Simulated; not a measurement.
Reactions of `O[SiH2]OC=S`.

Calculated with an electronic-structure code (gas phase, PBE0-D4/def2-TZVP geometries, no zero-point term in ΔE). CCSD(T)/CBS is the MP2 limit (def2-TZVPP, def2-QZVPP) plus CCSD(T) − MP2 in def2-TZVPP, frozen cores. This one scheme is used for every species. Functionals use def2-TZVPP. Elements past krypton have def2 core potentials. For In outer-core shells are correlated without core-valence functions, which leaves a few kJ/mol of doubt a bond. One conformer a species, not always the lowest.

| reaction | r2SCAN-D4 (kJ/mol) | PBE-D4 (kJ/mol) | PBE0-D4 (kJ/mol) | ωB97M-V (kJ/mol) |
| --- | --- | --- | --- | --- |
| `O[SiH2]OC=S` + `CO[SiH](O)O` → `CO[SiH](O)O[SiH2]O` + `OC=S` | -33 | -30 | -31 | -31 |
| `O[SiH2]OC=S` + `CCS` → `CCSC=S` + `O[SiH2]O` | -40 | -41 | -37 | -31 |
| `O[SiH2]OC=S` + `O=CO[SiH3]` → `O=CO[SiH2][SiH2]O` + `OC=S` | 90 | 70 | 80 | 100 |
| `O[SiH2]OC=S` + CH₃SH → `CS[SiH2]O` + `OC=S` | 27 | 17 | 22 | 33 |
| `O[SiH2]OC=S` + `[OH][AlH2]` → `[OH][AlH][SiH2]O` + `OC=S` | 110 | 89 | 98 | 121 |
| `O[SiH2]OC=S` + `C=CCl` → `O[SiH2]/C=C/Cl` + `OC=S` | 88 | 78 | 83 | 92 |
| `O[SiH2]OC=S` + `C[SiH]([AlH2])Cl` → `C[SiH](Cl)[SiH2]O` + `[AlH2][O]C=S` | -38 | -38 | -35 | -36 |
| `O[SiH2]OC=S` + `[SiH3]CS` → `O[SiH2]SC[SiH3]` + `OC=S` | 35 | 24 | 29 | 40 |
| `O[SiH2]OC=S` + `[NH2][InH2]` → `S=C[NH][InH2]` + `O[SiH2]O` | -77 | -75 | -78 | -71 |

(1) Give the CCSD(T)/CBS values in the same order. (Estimate.)

Largest T1 diagnostic: 0.018, for `S=C[NH][InH2]`.

Answers

(1) The calculation gave: -31, -39, 101, 34, 117, 94, -34, 40, -76 kJ/mol.

Wall times of runs on species here (5 to 15 atoms): PBE-D4/def2-TZVPP single point (22 runs), 0.4 to 4.3 s each on 2 to 4 threads, plus one NVIDIA H100 GPU for 2 of the runs; PBE0-D4/def2-TZVP vibrational analysis (16 runs), 7.5 s to 3.5 min each on 2 to 4 threads. They ran on various AMD EPYC, Arm Neoverse and Intel Xeon processors (where recorded). Some hosts and some GPUs were shared, so the times are rough. The program was a development build.
